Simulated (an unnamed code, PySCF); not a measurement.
C3H8Cl2Ge (SMILES C[CH2][Ge]([CH3])([Cl])[Cl]), singlet, at a GFN2-xTB geometry, with bond 7-1 at 2.4 times its length. Base run: PySCF with CASSCF(4,6)/STO-3G.

Input for PySCF:
```python
from pyscf import gto, scf, mcscf
import numpy

mol = gto.Mole()
mol.atom = '''
    C     2.06534993   -1.46675630   -1.35955250
    C     1.61937151   -0.04510155   -1.05541133
    Ge   -0.16981370    0.03751815   -0.11928794
    C    -1.73628163   -0.77842896   -1.06246175
    Cl   -0.63345273    2.08539127    0.28095176
    Cl    0.00999863   -0.92021537    1.78235099
    H     0.37906282   -2.64781168   -2.96625624
    H     2.13189966   -2.05090856   -0.44412234
    H     3.04460943   -1.46096422   -1.83547189
    H     1.54161085    0.53595187   -1.97400029
    H     2.34783851    0.45123308   -0.41324534
    H    -1.58297477   -1.84514673   -1.18869441
    H    -2.63526632   -0.62038667   -0.47379252
    H    -1.86832860   -0.31776672   -2.03604039
'''
mol.basis = 'sto-3g'
mol.verbose = 4
mol.build()

mf = scf.RHF(mol)
mf.kernel()
mc = mcscf.CASSCF(mf, 6, 4)
mc.fix_spin_(ss=0.0)
mc.kernel()
occ = numpy.linalg.eigvalsh(mc.fcisolver.make_rdm1(mc.ci, mc.ncas, mc.nelecas))[::-1]
ss = mc.fcisolver.spin_square(mc.ci, mc.ncas, mc.nelecas)[0]
print('natural occupations', occ.round(4), ' <S^2>', round(ss, 4))
```

Programs used: unnamed code, PySCF; a row that names a program was run with it.

Each row names what was changed in the base input (with any setting that the change needs).

```tsv
change	ΔE vs base (mEh)	natural occupations	<S^2> of the state	outcome
base	0.000	1.97 1.30 0.70 0.02 0.00 0.00	0.00	converged
state_average = 2 states	3.771	-	-	converged
active space = 6 electrons, 8 orbitals	-14.152	1.98 1.97 1.30 0.70 0.03 0.02 0.00 0.00	0.00	converged
code = unnamed; correction = SC-NEVPT2, all electrons	(withheld)	-	-	converged
orbitals = fixed (CASCI); correction = SC-NEVPT2	-168.2	2.00 1.31 0.69 0.00 0.00 0.00	0.00	converged
active space = 6 electrons, 4 orbitals	(withheld)	(withheld)	0.00	converged
start = MP2 natural orbitals	0.000	1.97 1.30 0.70 0.02 0.00 0.00	0.00	converged
conv_tol = 1e-5	0.003	1.97 1.30 0.70 0.02 0.00 0.00	0.00	converged
orbitals = fixed (CASCI)	(withheld)	2.00 1.31 0.69 0.00 0.00 0.00	0.00	converged
active space = 10 electrons, 9 orbitals	-	-	-	not converged
fix_spin_ = off	0.000	1.97 1.30 0.70 0.02 0.00 0.00	0.00	converged
```

Question: Fill in the missing entries.

Answer: 
- code = unnamed; correction = SC-NEVPT2, all electrons, ΔE vs base (mEh): -173.6
- active space = 6 electrons, 4 orbitals, ΔE vs base (mEh): 14.901
- active space = 6 electrons, 4 orbitals, natural occupations: 2.00 2.00 1.30 0.70
- orbitals = fixed (CASCI), ΔE vs base (mEh): 21.218

Active orbitals are taken around the Fermi level unless the row says otherwise; CASSCF can end in different local minima, and two programs can end on different orbitals. State-averaged rows give the lowest state.
